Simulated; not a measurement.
**Redistribution: C2H3Br3 + CHClF2 → C2H4Br2 + CBrClF2**

Species: C2H3Br3 (1,1,1-tribromoethane) `CC(Br)(Br)Br`, singlet; CHClF2 (difluorochloromethane) `FC(F)Cl`, singlet; C2H4Br2 (1,1-dibromoethane) `CC(Br)Br`, singlet; CBrClF2 `FC(F)(Cl)Br`, singlet. The partners trade Br for H; both sit on C, so the bond types are kept.

Shapes, held fixed at every level: PBE0-D4/def2-TZVP. Programs: an electronic-structure code. The zero-point and thermal change to 298 K, harmonic and unscaled (PBE0-D4/def2-TZVP), is -1.2 kJ/mol.

Problem. Estimate ΔH(298 K) of this reaction.

Solution. The highest level, CCSD(T)/def2-TZVPP, gives ΔH(298 K) = +1.9 kJ/mol; the levels span -9.1 to +9.2. That is about zero within the method's error. They disagree on the sign: 3 of 8 are positive. The column of differences is taken from that level and isn't an error. No measured value is set beside it here. Relativity is left out for Br. Outer-core shells of Br are correlated in most correlated rows, in sets that cover them unevenly.

```tsv
level	kind	ΔH(298 K) (kJ/mol)	less CCSD(T)/def2-TZVPP
HF/def2-SVP	Hartree–Fock	-4.1	-6.0
HF/def2-TZVPP	Hartree–Fock	-7.9	-9.8
r2SCAN-D4/def2-TZVPP	meta-GGA	-9.1	-11.0
r2SCAN0-D4/def2-TZVPP	global hybrid	-7.5	-9.4
wB97X-V/def2-TZVPP	range-separated hybrid	-5.8	-7.7
MP2/def2-TZVPP	perturbation theory	+9.2	+7.3
CCSD/def2-TZVPP	coupled cluster or CI	+0.4	-1.5
CCSD(T)/def2-TZVPP	coupled cluster or CI	+1.9	0.0
```

Run times: 24 timed runs behind this (inputs of 5 to 8 atoms) needed 0.95 s to 2.3 min of wall time each (median 10 s), on 2 to 4 threads of AMD EPYC 7R13 or Arm Neoverse V2 (where recorded), plus one NVIDIA H100 GPU for 3 of the runs. Some hosts and some GPUs were shared, and the program was a development build.
